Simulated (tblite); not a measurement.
Parent: `[CH3:1][O:2][P:3](=[O:4])([O:5][CH3:6])[O:7][CH3:8]` with C1–O2–P3–O4 -40°, O2–P3–O5–C6 87°, O2–P3–O7–C8 -167°, C3H9O4P.

Structures optimised with GFN2-xTB, isolated species. One conformer each, not checked by frequencies here.

| coordinate of the parent | value |
| --- | --- |
| C1–O2 | 1.418 Å |
| O2–P3 | 1.594 Å |
| P3=O4 | 1.466 Å |
| P3–O5 | 1.594 Å |
| O5–C6 | 1.418 Å |
| P3–O7 | 1.594 Å |
| O7–C8 | 1.419 Å |
| C1–O2–P3 | 117.7° |
| O2–P3–O4 | 115.7° |
| O2–P3–O5 | 102.6° |
| O2–P3–O7 | 102.7° |
| O4–P3–O5 | 115.7° |
| O4–P3–O7 | 115.7° |
| O5–P3–O7 | 102.5° |
| P3–O5–C6 | 117.7° |
| P3–O7–C8 | 117.5° |

How does the shared frame change in `[CH3:1][CH2:2][CH2:3][O:4][P:5](=[O:6])([O:7][CH3:8])[O:9][CH3:10]` with C1–C2–C3–O4 65°, C2–C3–O4–P5 -154°, C3–O4–P5–O6 177°, O4–P5–O7–C8 -164°, O4–P5–O9–C10 96°, C5H13O4P? Atoms pair as C1 = C3, O2 = O4, P3 = P5, O4 = O6, O5 = O9, C6 = C10, O7 = O7, C8 = C8 (parent first).

```
  parent   relative  value in the relative  change
   C1–O2      C3–O4                1.427 Å  +0.009
   O2–P3      O4–P5                1.580 Å  -0.014
   P3=O4      P5=O6                1.457 Å  -0.009
   P3–O5      P5–O9                1.620 Å  +0.026
   O5–C6     O9–C10                1.416 Å  -0.002
   P3–O7      P5–O7                1.600 Å  +0.006
   O7–C8      O7–C8                1.418 Å  -0.001
C1–O2–P3   C3–O4–P5                 120.5°    +2.8
O2–P3–O4   O4–P5–O6                 114.1°    -1.6
O2–P3–O5   O4–P5–O9                 106.5°    +3.9
O2–P3–O7   O4–P5–O7                 102.2°    -0.5
O4–P3–O5   O6–P5–O9                 114.2°    -1.5
O4–P3–O7   O6–P5–O7                 117.2°    +1.5
O5–P3–O7   O9–P5–O7                 101.0°    -1.5
P3–O5–C6  P5–O9–C10                 117.8°    +0.1
P3–O7–C8   P5–O7–C8                 117.4°    -0.1
```

Of the parent's bonds, P3–O5 changes most (+0.026 Å). Bonds of the relative outside the shared frame: C1–C2 1.524, C2–C3 1.524 Å. Point group C3 → C1.

How does the shared frame change in `[CH3:1][O:2][P:3](=[O:4])([O:5][CH3:6])[O:7][SiH3:8]` with C1–O2–P3–O4 -40°, O2–P3–O5–C6 -159°, O2–P3–O7–Si8 66°, C2H9O4PSi? Atoms pair as C1 = C6, O2 = O5, P3 = P3, O4 = O4, O5 = O2, C6 = C1, O7 = O7 (parent first).

| parent | relative | value in the relative | change |
| --- | --- | --- | --- |
| C1–O2 | C6–O5 | 1.417 Å | -0.001 |
| O2–P3 | O5–P3 | 1.598 Å | +0.004 |
| P3=O4 | P3=O4 | 1.462 Å | -0.004 |
| P3–O5 | P3–O2 | 1.593 Å | -0.001 |
| O5–C6 | O2–C1 | 1.418 Å | 0.000 |
| P3–O7 | P3–O7 | 1.570 Å | -0.024 |
| C1–O2–P3 | C6–O5–P3 | 118.4° | +0.7 |
| O2–P3–O4 | O5–P3–O4 | 114.5° | -1.2 |
| O2–P3–O5 | O5–P3–O2 | 103.0° | +0.4 |
| O2–P3–O7 | O5–P3–O7 | 103.8° | +1.1 |
| O4–P3–O5 | O4–P3–O2 | 116.1° | +0.4 |
| O4–P3–O7 | O4–P3–O7 | 116.2° | +0.5 |
| O5–P3–O7 | O2–P3–O7 | 101.4° | -1.1 |
| P3–O5–C6 | P3–O2–C1 | 117.0° | -0.7 |

Of the parent's bonds, P3–O7 changes most (-0.024 Å). Bonds of the relative outside the shared frame: O7–Si8 1.641 Å. Point group C3 → C1.

All values are computed, not measured.

Cost: 3 timed runs behind this (GFN2-xTB geometry optimisation; inputs of 17 to 23 atoms) took 0.27 to 1.8 s of wall time each, on one thread of various AMD EPYC, Arm Neoverse and Intel Xeon processors. The hosts were shared with other jobs, which can slow a run.
